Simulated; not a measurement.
[Nb(NH3)(CO)5]- (C5H3NNbO5⁻), relaxed as a triplet with UKS r2SCAN-D4/def2-SVP, starting from the r2SCAN-D4/def2-SVP geometry of the charge -1 singlet. Force threshold 0.03 eV/Å.

In the def2 sets Nb takes a core potential; there is no spin–orbit coupling. The highest occupied level of the charge -1 triplet lies above zero (up to 1.16 eV). It is a level of α spin, whose loss leaves a doublet; that state wasn't run at this geometry and level. The electron is either unbound and held by the finite basis, or the level is raised by self-interaction error. The relaxation made no stability test and no search for a lower SCF solution. At r2SCAN-D4/def2-SVP a singlet of charge -1 lies 1.47 eV below the triplet, each at its own geometry.

Start:

Cartesian coordinates in Å:
```
Nb 0.147 -0.238 0.076
N -1.075 1.762 -0.571
H -2.013 1.751 -0.173
H -1.172 1.837 -1.582
H -0.613 2.608 -0.242
C 1.157 -1.925 0.638
O 1.735 -2.895 0.963
C 1.925 0.847 0.429
O 2.944 1.385 0.639
C -1.546 -1.458 -0.254
O -2.441 -2.196 -0.420
C 0.799 -0.623 -1.895
O 1.201 -0.901 -2.960
C -0.396 -0.006 2.105
O -0.651 0.052 3.247
```

```csv
step,energy (eV),largest force component (eV/Å),SCF passes
1,-18491.4986,1.093,63
2,-18491.5834,0.454,37
3,-18491.6137,0.165,35
4,-18491.6345,0.277,35
5,-18491.6407,0.150,33
6 (rejected),-18491.5974,0.905,35
7,-18491.6412,0.190,33
8,-18491.6431,0.066,30
9 (rejected),-18491.6421,0.124,31
10,-18491.6434,0.036,31
11,-18491.6434,0.029,30
```

Force components are those of the run's own axes.

End:

Cartesian coordinates in Å:
```
Nb 0.2055 -0.3346 0.1136
N -1.0056 1.6747 -0.5363
H -1.9561 1.6691 -0.1553
H -1.0648 1.6961 -1.5615
H -0.5475 2.5344 -0.2236
C 1.2342 -2.0497 0.6648
O 1.8130 -3.0154 0.9771
C 1.9426 0.8121 0.4562
O 2.9298 1.4076 0.6601
C -1.5180 -1.5032 -0.2223
O -2.4470 -2.1947 -0.3940
C 0.6779 -0.4335 -2.0014
O 1.0652 -0.6964 -3.0799
C -0.5232 0.1701 2.0830
O -0.8061 0.2634 3.2196
```

By distances, no bond broke or formed. The bond that changes most is Nb1–C12, from 2.11 to 2.17 Å (atoms count from 1).

No frequencies were taken in this run, so the end may be a saddle point.

Run time 1.9 min (4 threads of Arm Neoverse V1 on a shared host).
